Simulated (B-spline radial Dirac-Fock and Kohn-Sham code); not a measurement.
## Auger parameter of dubnium: the M5 level and its strongest M5-NN line

Method: multi-electron Dirac-Fock with separately optimised hole states, Breit and Lamb-shift corrections added in first order. Computed with an atomic code on a B-spline grid. The modified Auger parameter α′ is the binding energy plus the kinetic energy of the Auger electron; it does not depend on the energy zero. For free ions it tends to fall with charge, since less charge screens the final holes.

| species | configuration | binding 3d5/2 (eV) | Auger line | kinetic (eV) | α′ (eV) |
| --- | --- | --- | --- | --- | --- |
| Db | [Rn] 5f14 6d3 7s2 | 5159.2 | N6N7 J=6 | 3621.4 | 8780.6 |
| Db | [Rn] 5f14 6d2 7s2 7p1 | 5162.8 | N6N7 J=6 | 3617.4 | 8780.2 |
| Db | [Rn] 5f14 6d4 7s1 | 5157.7 | N6N7 J=6 | 3623.5 | 8781.2 |
| Db⁺ | [Rn] 5f14 6d2 7s2 | 5169.3 | N6N7 J=6 | 3609.6 | 8778.9 |
| Db²⁺ | [Rn] 5f14 6d2 7s1 | 5178.5 | N6N7 J=6 | 3599.4 | 8777.9 |
| Db³⁺ | [Rn] 5f14 6d2 | 5188.5 | N6N7 J=6 | 3588.4 | 8776.9 |
| Db⁴⁺ | [Rn] 5f14 6d1 | 5201.9 | N6N7 J=6 | 3574.0 | 8775.8 |
| Db⁵⁺ | [Rn] 5f14 | 5216.2 | N6N7 J=6 | 3558.7 | 8774.9 |
